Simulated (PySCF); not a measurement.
This PySCF input asks for the NMR shieldings of C₅H₇AlN₂O; the geometry comes from GFN2-xTB.

```python
import basis_set_exchange as bse
import numpy as np
from pyscf import gto, dft
from pyscf.prop import nmr

atoms = """
N     2.700651    2.159639   -2.020689
C     2.462618    1.201882   -1.424057
C     2.101106    0.106413   -0.717023
C     1.729971   -0.862572   -0.081208
C     1.226926   -1.933536    0.648271
C    -0.063199   -1.971962    1.040946
O    -0.949168   -1.035749    0.784495
Al   -2.022947    0.209678    0.421180
N    -0.941993    1.514133   -0.760112
H     1.901332   -2.738685    0.894106
H    -0.424128   -2.825028    1.611152
H    -3.115123   -0.204259   -0.592881
H    -2.327555    1.126880    1.627646
H    -1.503586    2.344622   -0.930383
H    -0.717120    1.102519   -1.665790
H    -0.065384    1.814970   -0.333726
"""
names = dict.fromkeys(["N", "C", "O", "Al", "H"], "pcSseg-1")
basis = {el: gto.basis.parse(bse.get_basis(n, elements=[el], fmt="nwchem")) for el, n in names.items()}
mol = gto.M(atom=atoms, basis=basis, charge=0, verbose=0)
mf = dft.RKS(mol, xc="PBE0")
mf.grids.level = 2
mf.grids.alignment = dft.numint.BLKSIZE   # the property module wants whole blocks of grid points
mf.conv_tol = 1e-9
mf.kernel()

calc = nmr.RKS(mf)   # GIAO
C = mf.mo_coeff
Co = C[:, mf.mo_occ > 0]
resp = mf.gen_response(singlet=True, hermi=2)
def vind(x):   # induced exchange potential for any number of trial vectors
    d = np.einsum("pi,xij,qj->xpq", C, 2 * x.reshape(-1, C.shape[1], Co.shape[1]), Co, optimize=True)
    return np.einsum("xpq,pi,qj->xij", resp(d - d.transpose(0, 2, 1)), C, Co, optimize=True).ravel()
mo1, _ = nmr.rhf.solve_mo1(calc, with_cphf=vind)
sigma = calc.kernel(mo1)
for i, s in enumerate(sigma):   # ppm
    w = np.linalg.eigvalsh((s + s.T) / 2)
    print("%2d %-2s iso %8.1f  s11 %8.1f  s22 %8.1f  s33 %8.1f" % (i, mol.atom_pure_symbol(i), w.mean(), *w))
```

Q: Give the expected output.

A: 
```
 0 N  iso    -46.5  s11   -218.4  s22   -183.6  s33    262.5
 1 C  iso     74.0  s11    -34.4  s22    -31.9  s33    288.3
 2 C  iso    112.4  s11     47.7  s22     86.5  s33    203.0
 3 C  iso     94.9  s11     -9.5  s22     -1.1  s33    295.3
 4 C  iso    103.5  s11     24.0  s22    135.1  s33    151.4
 5 C  iso      7.6  s11   -115.5  s22     29.5  s33    108.9
 6 O  iso    143.4  s11     31.5  s22     77.5  s33    321.2
 7 Al iso    452.7  s11    403.6  s22    439.9  s33    514.5
 8 N  iso    226.5  s11    216.4  s22    221.0  s33    241.9
 9 H  iso     27.0  s11     23.8  s22     27.8  s33     29.4
10 H  iso     24.0  s11     21.1  s22     24.6  s33     26.4
11 H  iso     27.6  s11     24.5  s22     25.5  s33     32.9
12 H  iso     27.6  s11     24.6  s22     25.5  s33     32.9
13 H  iso     29.8  s11     24.3  s22     24.5  s33     40.4
14 H  iso     29.0  s11     23.7  s22     25.8  s33     37.5
15 H  iso     28.8  s11     22.9  s22     25.1  s33     38.3
```

These numbers come from an equivalent density-fitted implementation of the same equations, which agrees with the script to about 0.01 ppm for H and up to a few tenths of a ppm for heavy atoms, so last digits may differ.

Size and cost of the density-fitted run: 195 basis functions, 60 s wall time on 1 thread of an Arm Neoverse N1, shared host; peak memory 0.85 GiB.
